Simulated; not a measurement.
Coulomb parameter of the 6d shell of the seaborgium ion Sg3+ in the model configuration [Rn] 5f14 6d1.5 7p1.5, as a second difference U = [E(n + 0.5) + E(n - 0.5) - 2 E(n)] / (0.5)^2 with all orbitals relaxed. "Bare": the charge of the atom changes with n. "Screened": the 7p shell takes up the change at fixed total charge, which measures U(6d,6d) + U(7p,7p) - 2 U(6d,7p). All-electron calculation, Dirac Kohn-Sham, PBE, spin-unpolarised, spherical densities, finite nucleus; open shells are shared between the two j in proportion to 2j + 1; Fermi nuclear charge, rms radius 5.97 fm (estimated from 0.836 A^(1/3) + 0.57 fm). Program: a radial shooting solver on a logarithmic mesh with Libxc functionals. Estimate both.

Answer. U(bare) = 10.791 eV, U(screened by 7p) = 1.177 eV.

Timing: 5 timed runs behind this needed 0.3 to 0.32 s of wall time each (median 0.31 s), on one thread (processor not recorded).
